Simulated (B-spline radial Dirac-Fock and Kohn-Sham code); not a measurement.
## How the binding energies of Sg⁹¹⁺ add up

System: Sg⁹¹⁺ in the configuration [Ne] 3s2 3p3 (predicted ground configuration); nuclear rms radius 5.9666 fm (A = 269).

The computed values come from a radial atomic solver: ΔSCF Dirac-Fock with Breit, self-energy and vacuum polarisation, finite nucleus, configuration average. Correlation and solid-state effects are left out. Energies are counted from the vacuum level. Subshells whose hole state is unreliable or did not converge are left out.

All terms are in eV, carry their sign (relaxation lowers the binding energy) and add up to the binding energy; ⟨r⟩ is the mean radius of the orbital in the initial state.

| subshell | −ε (Koopmans) | relaxation | Gaunt | retardation | QED | binding energy | ⟨r⟩ (bohr) |
| --- | --- | --- | --- | --- | --- | --- | --- |
| K | 175692.7 | -43.29 | -863.27 | 79.32 | -430.92 | 174434.6 | 0.011 |
| L1 | 42258.7 | -7.98 | -111.65 | 8.77 | -80.79 | 42067.0 | 0.044 |
| L3 | 33199.0 | -7.11 | -99.96 | 25.89 | -12.82 | 33105.0 | 0.047 |
| M1 | 16773.3 | -0.85 | -29.39 | 3.25 | -21.16 | 16725.1 | 0.111 |
| M2,3 | 14965.4 | -0.83 | -32.76 | 6.69 | -4.64 | 14933.9 | 0.121 |

For the deepest level, K (1s), the Breit terms make up -0.449 % of the binding energy, QED -0.247 % and orbital relaxation -0.025 %.

Going to the tabulated ground configuration of the next ion removes an electron from M2,3 (3p), computed at 14933.9 eV. NIST lists 14200 ± 300 eV as the ionisation energy of this species (theoretical), -733.86 eV from the computed value. Where a p, d or f shell is open in either ion the computed value averages over both j values and all terms, while the table refers to the lowest levels; that difference holds spin-orbit splitting (largest in heavy or highly charged ions), term energies where several electrons share open shells, and correlation, and it can reach 10 % or more.
